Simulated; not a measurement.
The numbers below are computed, except where a source is named.
Neutral uranium, 92 electrons, occupied as [Rn] 5f3 6d1 7s2.

Level of theory: scalar-relativistic Kohn-Sham, r2SCAN, spin-unpolarised, spherical densities, finite nucleus; meta-GGA in the generalised Kohn-Sham scheme; Fermi nuclear charge, rms radius 5.8571 fm (a radial shooting solver on a logarithmic mesh with Libxc functionals).

Energy parts (hartree):
| part | energy |
|---|---|
| total | -27964.6778 |
| kinetic | 32843.8709 |
| electron-nucleus | -70745.8433 |
| Hartree | 10409.3175 |
| exchange-correlation | -472.0229 |

Orbitals (lengths in bohr, moments of r in powers of bohr; r(max) is where P^2 peaks):
orbital  occ.  eigenvalue (hartree)    r(max)   <1/r>      <r^2>
1s          2             -4264.797  0.008129   122.6  0.0002620
2s          2             -798.8057   0.04830   28.91   0.003912
2p          6             -663.9926   0.04127   24.15   0.003497
3s          2             -202.2455    0.1366   10.67    0.02502
3p          6             -164.6786    0.1394   9.328    0.02684
3d         10             -131.9052    0.1141   8.645    0.02238
4s          2             -51.86181    0.3044   4.649     0.1156
4p          6             -39.54390    0.3251   4.097     0.1347
4d         10             -27.04881    0.3283   3.698     0.1473
4f         14             -13.82653    0.2861   3.351     0.1473
5s          2             -11.56163    0.6344   2.085     0.5001
5p          6              -7.76553    0.7037   1.803     0.6344
5d         10              -3.71148    0.7956   1.497     0.8871
6s          2              -1.80037     1.355  0.8902      2.447
6p          6              -0.88459     1.614  0.7095      3.735
7s          2              -0.15906     3.546  0.3034      19.11
5f          3              -0.11437     1.060  0.9104      2.858
6d          1              -0.08226     2.389  0.4011      12.81

The highest occupied level is 6d at -2.238 eV. Summed over all electrons, <r^2> = 105.6 bohr^2, which gives a Langevin (diamagnetic) susceptibility term of -83.6 x 10^-6 cm^3/mol. The density falls to 0.001 e/bohr^3 at r = 5.41 bohr. The electron density at the nucleus is 6.763e+06 e/bohr^3 (large components only).

The calculation behind this took 0.13 s of wall time on one thread (processor not recorded).
